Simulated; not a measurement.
Reactions of CH₈O₃Si₂, SMILES `CO[SiH](O)[SiH2]O`.

Isolated molecules relaxed with PBE0-D4/def2-TZVP; ΔE leaves out vibrations. CBS: MP2 limit from def2 TZ/QZ plus the TZ coupled-cluster correction, frozen cores. This one scheme is used for every species. DFT in def2-TZVPP. For Ge outer-core shells are correlated without core-valence functions, which leaves a few kJ/mol of doubt a bond. Scalar relativity is left out up to krypton. One conformer a species, not always the lowest.

```json
{"reaction": "`CO[SiH](O)[SiH2]O` + H₂S → `CO[SiH](O)S` + `O[SiH3]`", "B2PLYP (kJ/mol)": "-89", "ωB97X-V (kJ/mol)": "-84", "PBE0-D4 (kJ/mol)": "-80"}
{"reaction": "`CO[SiH](O)[SiH2]O` + SiH₄ → `O[SiH2][SiH](O)[SiH3]` + CH₃OH", "B2PLYP (kJ/mol)": "114", "ωB97X-V (kJ/mol)": "107", "PBE0-D4 (kJ/mol)": "91"}
{"reaction": "`CO[SiH](O)[SiH2]O` + NH₃ → `CO[SiH](N)O` + `O[SiH3]`", "B2PLYP (kJ/mol)": "-95", "ωB97X-V (kJ/mol)": "-88", "PBE0-D4 (kJ/mol)": "-78"}
{"reaction": "`CO[SiH](O)[SiH2]O` + `[OH][GeH3]` → `CO[SiH](O)[GeH2][OH]` + `O[SiH3]`", "B2PLYP (kJ/mol)": "-32", "ωB97X-V (kJ/mol)": "-29", "PBE0-D4 (kJ/mol)": "-28"}
{"reaction": "`CO[SiH](O)[SiH2]O` + HCl → `O[SiH2][SiH](O)Cl` + CH₃OH", "B2PLYP (kJ/mol)": "-3", "ωB97X-V (kJ/mol)": "-5", "PBE0-D4 (kJ/mol)": "-11"}
{"reaction": "`CO[SiH](O)[SiH2]O` → `O[SiH3]` + `CO[Si]O`", "B2PLYP (kJ/mol)": "97", "ωB97X-V (kJ/mol)": "119", "PBE0-D4 (kJ/mol)": "125"}
{"reaction": "`CO[SiH](O)[SiH2]O` → `CO[SiH](O)O` + `[SiH2]`", "B2PLYP (kJ/mol)": "174", "ωB97X-V (kJ/mol)": "193", "PBE0-D4 (kJ/mol)": "199"}
{"reaction": "`CO[SiH](O)[SiH2]O` + H₂ → `O[SiH2][SiH2]O` + CH₃OH", "B2PLYP (kJ/mol)": "86", "ωB97X-V (kJ/mol)": "86", "PBE0-D4 (kJ/mol)": "80"}
{"reaction": "`CO[SiH](O)[SiH2]O` + `O[SiH2]O` → `CO[SiH](O)O[SiH2]O` + `O[SiH3]`", "B2PLYP (kJ/mol)": "-164", "ωB97X-V (kJ/mol)": "-158", "PBE0-D4 (kJ/mol)": "-145"}
{"reaction": "`CO[SiH](O)[SiH2]O` + H₂ → `CO[SiH2][SiH2]O` + H₂O", "B2PLYP (kJ/mol)": "86", "ωB97X-V (kJ/mol)": "86", "PBE0-D4 (kJ/mol)": "80"}
```

Task: Give the CCSD(T)/CBS values in the same order. (Best estimate.)

Result: Computed: -88, 108, -91, -33, -4, 110, 179, 88, -163, 85 kJ/mol.

Largest T1 diagnostic: 0.014, for `CO[Si]O`.

Wall times of runs on species here (2 to 15 atoms): PBE0-D4/def2-TZVPP single point (22 runs), 0.05 to 5.5 s each on 2 to 4 threads, plus one NVIDIA H100 GPU for 4 of the runs; wB97X-V/def2-TZVPP single point (22 runs), 0.15 to 13 s each on 2 to 4 threads, plus one NVIDIA H100 GPU for 4 of the runs; PBE0-D4/def2-TZVP vibrational analysis (15 runs), 0.15 s to 3 min each on 2 to 4 threads; PBE0-D4/def2-TZVP relaxation (22 runs), 0.15 s to 2.3 min each on 2 to 4 threads, plus one NVIDIA H100 GPU for 4 of the runs. They ran on various AMD EPYC, Arm Neoverse and Intel Xeon processors (where recorded). Some hosts and some GPUs were shared, and the program was a development build.
